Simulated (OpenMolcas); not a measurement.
A run on Pa2+.

```
Program             : OpenMolcas
Method              : SS-CASPT2, IPEA 0.5 Eh, sigma1 regulariser 0.05 Eh (closed shells correlated: 6s 6p)
Basis               : ANO-RCC-VDZ [8s7p5d3f]
Scalar Hamiltonian  : DKH4, point nucleus
Active space        : 3 electrons in 7 orbitals (5f)
State averaging     : 2S+1 = 4 odd, 35 roots (30 in the spin-orbit step); 2S+1 = 2 odd, 96 roots kept (CI in the orbitals of an earlier block, 56 in the spin-orbit step)
Spin-orbit coupling : RASSI with atomic mean-field integrals over the reference wave functions, term energies averaged over their components
```

First CASPT2 step and the start of its output:

```
&CASPT2
Multistate=30 1 2 3 4 5 6 7 8 9 10 11 12 13 14 15 16 17 18 19 20 21 22
23 24 25 26 27 28 29 30
Frozen=20 19
IPEA=0.5
Sig1=0.05
MaxIter=60
WThr=0.0 0.3 0.05
PrWF=0.5
NoMix
```

```
--- CASPT2 ---
Orbital specifications:
      -----------------------

      Symmetry species                           1   2
                                                ag  au
      Frozen orbitals                           20  19
      Inactive orbitals                          1   3
      Active orbitals                            0   7
      Secondary orbitals                        12  13
      Deleted orbitals                           0   0
      Number of basis functions                 33  42
Type of calculation                        MS-CASPT2
      Fock operator                              state-specific
      IPEA shift                                 0.50
      Real shift                                 0.00
      Imaginary shift                            0.00
      Sigma^1 regularizer                        0.05
      The input orbitals will be transformed to quasi-canonical
Reference energy:      -27216.0027732132
      E2 (Non-variational):      -0.1651092456
      Shift correction:           0.0006287056
      E2 (Variational):          -0.1644805400
      Total energy:          -27216.1672537532
      Residual norm:              0.0000006137
      Reference weight:           0.91890
      Contributions to the CASPT2 correlation energy
      Active & Virtual Only:         -0.0085719198
      One Inactive Excited:          -0.0497905270
      Two Inactive Excited:          -0.1067467987
Reference energy:      -27216.0027732132
      E2 (Non-variational):      -0.1648014521
      Shift correction:           0.0016191985
      E2 (Variational):          -0.1631822536
      Total energy:          -27216.1659554668
      Residual norm:              0.0000001791
      Reference weight:           0.88259
...
```

Over all roots the printed reference weights run from 0.62 to 0.93, and roots that are degenerate in the reference spread by up to 8600 cm-1.

Did the run give usable levels, and if not, why?

No. The equations converged, but the reference weight falls to 0.62 for at least one root against 0.93 for the best. A drop of that size marks an intruder state, so the energies of such roots and the levels built on them can't be trusted.

Timing: the OpenMolcas run behind this took 58 s on one thread (processor not recorded). Launch command: `OMP_NUM_THREADS=1 MOLCAS_MEM=2252 MOLCAS_PROJECT=a pymolcas a.inp > a.log`.
